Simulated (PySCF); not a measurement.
ITl (SMILES [I][Tl]), singlet, at a GFN2-xTB geometry (such geometries of metal compounds can be far from the true shape) (core potentials on I, Tl); PySCF with HF/def2-SVP.

This input is right and runs as meant.

Here is a job for PySCF.
```python
from pyscf import gto, scf

mol = gto.M(
    atom='''
Tl   -0.000000   -0.000000   -1.116443
I     0.000000    0.000000    1.706261
''',
    basis='def2-svp',
    ecp={'I': 'def2-svp', 'Tl': 'def2-svp'},
    charge=0,
    spin=0,
    verbose=4,
)

mf = scf.RHF(mol)
mf.kernel()
```

It converges to -468.25397 Eh.

Edit:
```diff
 ''',
-    basis='def2-svp',
-    ecp={'I': 'def2-svp', 'Tl': 'def2-svp'},
+    basis='6-311g**',
     charge=0,
```

Q: What happens when this is run?

A: 6-311G** has no functions for one of the elements. The program stops before any SCF cycle: `pyscf.lib.exceptions.BasisNotFoundError: Basis set not found for Tl in 6-311g**`.

Edit:
```diff
 mf = scf.RHF(mol)
-mf.kernel()
+mf.kernel
+print('E =', mf.e_tot)
```

Q: What happens when this is run?

A: mf.kernel was named but not called. No SCF is run; the script ends without an error and prints an energy of 0.

Edit:
```diff
     atom='''
-Tl   -0.000000   -0.000000   -1.116443
-I     0.000000    0.000000    1.706261
+Tl   -0.00000000   -0.00000000
+I     0.00000000    0.00000000    1.70626142
 ''',
```

Q: Predict the outcome of the edited job.

A: The z coordinate of atom 1 was lost. The program stops before any SCF cycle: `ValueError: Zmatrix format error at L1 I     0.00000000    0.00000000    1.70626142`.

Edit:
```diff
     charge=0,
-    spin=0,
+    spin=1,
 )
```

Q: What happens when this is run?

A: spin was given the multiplicity 2S+1, but PySCF reads 2S. The program stops before any SCF cycle: `RuntimeError: Electron number 46 and spin 1 are not consistent`.
